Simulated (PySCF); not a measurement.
Highest harmonic wavenumber (cm⁻¹) of eight silicon and germanium compounds: PBE-D3(BJ) beside r2SCAN-D4, computed with PySCF for isolated molecules in the bases named; differences from unrounded values. The eight are the first of their class met in an unordered collection, after screening for sound electronic states; none was chosen by its value. Each level has its own optimised geometry.

```csv
molecule,basis,r2SCAN-D4
"C4H9NSi, SMILES C([Si@H](N)C)=C=C",def2-SVP,3657
"Si(F)(OH)2(OMe) (CH₅FO₃Si), SMILES CO[Si](O)(O)F",def2-SVP,3900
"B(Cl)(OMe)(SiH3) (CH₆BClOSi), SMILES COB(Cl)[SiH3]",def2-SVP,3149
"ClH₆NOSi₂, SMILES O[Si@H](Cl)N[SiH3]",def2-SVP,3868
"C₂H₅ClSi₂, SMILES ClC1=C[SiH2][SiH2]1",def2-SVP,3155
"Si(F)2(Cl)(Et) (C₂H₅ClF₂Si), SMILES C(C)[Si](Cl)(F)F",def2-SVP,3138
"Si(F)2(NHMe)(OH) (CH5F2NOSi), SMILES O[Si](NC)(F)F",def2-SVP,3896
"C3H7NSi2, SMILES C=C1N=C[SiH2][SiH2]1",def2-SVP,3249
```

Q: Estimate the PBE-D3(BJ) values and say how PBE-D3(BJ) differs from r2SCAN-D4 over the set. (The exact figures need the calculation; the answer reports its results.)

A: 
```
molecule                                              PBE-D3(BJ)  difference
----------------------------------------------------  ----------  ----------
C4H9NSi, SMILES C([Si@H](N)C)=C=C                           3562         -95
Si(F)(OH)2(OMe) (CH₅FO₃Si), SMILES CO[Si](O)(O)F            3781        -119
B(Cl)(OMe)(SiH3) (CH₆BClOSi), SMILES COB(Cl)[SiH3]          3067         -81
ClH₆NOSi₂, SMILES O[Si@H](Cl)N[SiH3]                        3748        -120
C₂H₅ClSi₂, SMILES ClC1=C[SiH2][SiH2]1                       3093         -62
Si(F)2(Cl)(Et) (C₂H₅ClF₂Si), SMILES C(C)[Si](Cl)(F)F        3070         -68
Si(F)2(NHMe)(OH) (CH5F2NOSi), SMILES O[Si](NC)(F)F          3775        -121
C3H7NSi2, SMILES C=C1N=C[SiH2][SiH2]1                       3179         -70
```
PBE-D3(BJ) lies below r2SCAN-D4 in 8 and above it in 0 of the eight; the mean signed difference is -92 and the largest -121 cm⁻¹.
